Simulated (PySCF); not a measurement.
C₃H₉S, SMILES [S+](C)(C)C, charge +1. Heavy atoms are numbered as in [CH3:1][S+:2]([CH3:3])[CH3:4]. Hydrogens are named by the atom that carries them.

Geometry optimised at B3LYP-D3(BJ)/def2-SVP.

The numbers are results of B3LYP/def2-TZVP (PySCF), not measurements.

ESP charges are fitted to the potential on shells at 1.4 to 2.0 van der Waals radii. Atomic charges (e), one atom of each kind:

```json
[
 {"atom": "C1 (CH3)", "ESP fit": "-0.62", "IAO": "-0.51", "Löwdin": "…", "meta-Löwdin": "-0.40"},
 {"atom": "S2", "ESP fit": "0.44", "IAO": "0.78", "Löwdin": "…", "meta-Löwdin": "0.72"},
 {"atom": "H on C1", "ESP fit": "0.26", "IAO": "0.18", "Löwdin": "…", "meta-Löwdin": "0.15"}
]
```

### Question
Some entries are withheld; supply them. (The exact figures need the calculation; the answer reports its results.)

### Answer

- C1 (CH3), Löwdin: -0.40
- S2, Löwdin: 0.96
- H on C1, Löwdin: 0.13

### Question
Give the Mayer and Wiberg (Löwdin basis) orders of the bonds. (Estimate from the structure and the level; the computed values follow.)

### Answer

```
bond   Mayer  Wiberg
-----  -----  ------
C1–S2   0.99    1.30
S2–C3   0.99    1.30
S2–C4   0.99    1.30
```
